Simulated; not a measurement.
Reaction R1 → P1, each structure at its B3LYP-D3(BJ)/def2-TZVP stationary point, reached from a drawn start; harmonic modes at that level show minima.
R1, AlBFH5O (SMILES B[O][AlH2-][FH+]) (charge 0, multiplicity 1, Z-matrix in Å and degrees):
```
O
B 1 1.3315
H 2 1.2018 1 119.90
H 2 1.2036 3 120.24 1 179.79
Al 1 1.6985 2 174.18 3 -173.62
H 5 1.5695 1 117.64 2 93.69
H 5 1.5864 6 124.10 1 -159.73
F 5 2.1325 6 99.64 7 -93.34
H 8 0.9352 5 104.17 6 131.57
```
P1, AlBFH5O (SMILES BO.[F][AlH2]) (charge 0, multiplicity 1):
| atom | x (Å) | y (Å) | z (Å) |
|---|---|---|---|
| Al | -1.6215 | -0.0342 | -0.0641 |
| F | -0.6761 | 0.8922 | -1.1118 |
| H | -2.3748 | 0.7597 | 1.0640 |
| H | -1.9678 | -1.4893 | -0.5419 |
| O | 1.7173 | -0.7420 | -0.4018 |
| B | 1.0161 | 0.1270 | 0.3384 |
| H | 2.5045 | -0.3707 | -0.8147 |
| H | 1.3486 | 1.2301 | 0.6179 |
| H | 0.0537 | -0.3729 | 0.9140 |

P less R. No zero-point or thermal terms. One arrangement of each flexible species, with no search for the lowest. No counterpoise correction.

Correlated levels freeze the cores.

Run with an electronic-structure code. Each number belongs to the level named beside it.

Total energies in hartree:

```
structure  PBE/def2-TZVPPD  PBE0/def2-TZVPPD  CCSD(T)/aug-cc-pV(T+d)Z
---------  ---------------  ----------------  -----------------------
R1             -445.157185       -445.192014              -444.761666
P1             -445.176006       -445.208937              -444.777243
```

Work out the reaction energy at each level in meV (1 hartree = 27211.38625 meV), and say how far PBE/def2-TZVPPD lies from CCSD(T)/aug-cc-pV(T+d)Z.


- PBE/def2-TZVPPD: (-445.176006) − (-445.157185) = -0.018821 hartree = -512.1 meV
- PBE0/def2-TZVPPD: (-445.208937) − (-445.192014) = -0.016923 hartree = -460.5 meV
- CCSD(T)/aug-cc-pV(T+d)Z: (-444.777243) − (-444.761666) = -0.015577 hartree = -423.9 meV
PBE/def2-TZVPPD less CCSD(T)/aug-cc-pV(T+d)Z: -88.2 meV. CCSD(T)/aug-cc-pV(T+d)Z is the level counted from, the highest shown, and no exact or measured value.
